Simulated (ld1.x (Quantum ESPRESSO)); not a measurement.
Pseudopotential generation for radium: ultrasoft, LDA (PZ), scalar-relativistic.

```json
{
 "Element": "Ra",
 "Generator": "ld1.x (Quantum ESPRESSO) 7.5",
 "Type": "ultrasoft",
 "Functional": "LDA (PZ)",
 "Relativity": "scalar-relativistic",
 "Frozen core": "[Rn]",
 "Valence charge": "2",
 "Reference configuration": "6d0 7s1 7p0 (charge +1)",
 "Partial waves": "7s (bound): rcut 2.65, rcutus 3.05 bohr; 7s channel at 1 Ry: rcut 2.65, rcutus 3.05 bohr; 7p (bound, empty): rcut 2.65, rcutus 3.35 bohr; 7p channel at 0.35 Ry: rcut 2.65, rcutus 3.35 bohr; 6d (bound, empty): rcut 3.30, rcutus 4.45 bohr; 6d channel at 3.7 Ry: rcut 3.30, rcutus 4.45 bohr",
 "Local potential": "all-electron potential smoothed inside 2.80 bohr (lloc = -1)",
 "Core correction": "Bessel-smoothed model core inside 1.70 bohr",
 "Augmentation charge": "PSQ, radius 2.25 bohr"
}
```

Does the generator finish with these settings?

No. ld1.x (Quantum ESPRESSO) 7.5 stopped with "run_pseudo: Errors in PS-KS equation": the pseudo-atom solver did not find the valence states with the expected number of nodes, which is the usual sign of a ghost state. Before that it printed "Warning: n=1, l=0 expected 0 nodes, found 1".

The calculation behind this lasted 1.2 s of wall time on one thread (processor not recorded).
